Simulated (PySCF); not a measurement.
Stepwise substitution at one centre (C SiH3-C2H5). Gas-phase values, no solvent. One relaxed conformer stands for each flexible species; it need not be the lowest. Strings in code marks are SMILES. All members: neutral, multiplicity 1. Level: TPSSh-D3(BJ)/def2-TZVP // PBE0-D3(BJ)/def2-SVP (PySCF). Delta-SCF ions had no search for a lower state.  The removal energy is E(N − 1 electrons) − E(N electrons) at the parent's geometry; ε(HOMO) is measured against the vacuum level.

| species | −ε(HOMO) (eV) | vertical ionisation energy (Delta-SCF) (eV) |
|---|---|---|
| `CCC([SiH3])([SiH3])CC` (C–C–C–Si torsion 56°, Si–C–C–C torsion 58°) | 7.11 | 9.24 |
| `CCC([SiH3])(CC)CC` | 7.12 | 9.30 |
| `CCC(CC)(CC)CC` | 7.56 | 9.65 |
| `CCC([SiH3])([SiH3])[SiH3]` (C–C–C–Si torsion 62°) | 7.67 | 9.75 |
| `[SiH3]C([SiH3])([SiH3])[SiH3]` | 8.22 | withheld |

### Question
Fit vertical ionisation energy (Delta-SCF) = a + b·x to the 4 complete rows by least squares, with x = −ε(HOMO) in eV. Give a, b and the rms residual, and predict the withheld value.

### Answer
Means of the 4 rows: x̄ = 7.365, ȳ = 9.485 eV. Σ(x − x̄)² = 0.2561 and Σ(x − x̄)(y − ȳ) = 0.2208, so b = 0.862 and a = ȳ − b·x̄ = 3.136 eV. The rms residual is 0.018 eV. At x = 8.22 the line gives 10.22 eV, outside the range of the fitted rows. The run for `[SiH3]C([SiH3])([SiH3])[SiH3]` gave 10.24 eV, so the line is off by 0.02 eV, within twice the rms residual.

Codes: PySCF.
